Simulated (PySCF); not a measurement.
**Identify the compound**

An unknown has the formula C9H9N3. Its calculated NMR data are:

1H NMR (400 MHz, computed): δ 7.86 (d, 1H), 7.37 (m, 1H), 7.28 (m, 1H), 7.12 (m, 1H), 6.96 (d, 1H), 5.78 (m, 1H), 3.03 (s, 3H).

13C{1H} NMR (computed): δ 141.6 (C), 141.3 (C), 137.7 (C), 130.1 (CH), 129.2 (CH), 121.3 (CH2), 120.2 (CH), 117.7 (CH), 20.7 (CH3).

All values are calculated (PySCF 2.14): shieldings: GIAO PBE0/pcSseg-1, GFN2-xTB structure. Isolated molecule, a single conformation, equivalent nuclei averaged, relativity neglected.

References, each an isolated molecule treated in the same way: TMS for 1H (σ = 31.72 ppm) and 13C (σ = 186.93 ppm).

Which candidate is it?
A. c1cc(C2CC2)n2nncc2c1
B. C=Cn1nc2cccc(C)c2n1
C. C=Cc1nnn2c(C)cccc12
D. C=Cc1c(C)ccc2cnnn12
E. Cc1ccc(-n2cncn2)cc1
F. Cc1cnn(-c2ccccc2)n1

Answers

C. 

The formula gives 7 degrees of unsaturation (2 rings in the answer). 9 carbon signals for 9 carbons: no two carbons are equivalent. Carbon types of the structure: 3 × C, 4 × CH, 1 × CH2, 1 × CH3, which accounts for all hydrogens. δC 141.6, 141.3: substituted aromatic carbon next to a ring nitrogen. δC 137.7: ring-fusion aromatic carbon. δC 130.1: alkene CH; as expected for a trigonal carbon in a double bond. δC 129.2, 120.2, 117.7: aromatic CH. δC 121.3: terminal =CH2 carbon; an sp2 carbon of a C=C bond.

The others: Cc1ccc(-n2cncn2)cc1 would give 7 carbon signals, not 9; C=Cc1c(C)ccc2cnnn12 has carbons computed at 139.7, 137.3, 136.9, 133.4, 131.3, 129.7, 127.4, 121.6, 22.6; C=Cn1nc2cccc(C)c2n1 has carbons computed at 150.1, 150.1, 141.2, 136.1, 132.9, 131.3, 120.6, 115.4, 17.3; c1cc(C2CC2)n2nncc2c1 would give 8 carbon signals, not 9; Cc1cnn(-c2ccccc2)n1 would give 7 carbon signals, not 9.

Shifts are as computed. Against solution values, carbons near 30 ppm lie about +3 ppm off and those near 130 ppm about +5 ppm. Of 1211 compounds with measured shifts, 218 miss one by over three times the rms of a fit or turn the order of signals round; such compounds aren't used in these exercises. Multiplicities follow the n + 1 count of equivalent neighbours, as no J values were calculated; m marks all less simple cases, F and P coupling included.

Run times: 6 timed runs behind this (PBE0/pcSseg-1 NMR shielding; inputs of 21 atoms) took 46 s to 3 min of wall time each (median 74 s), on one thread of Arm Neoverse V1 or Arm Neoverse V2 (where recorded). Some hosts were shared, so the times are rough.
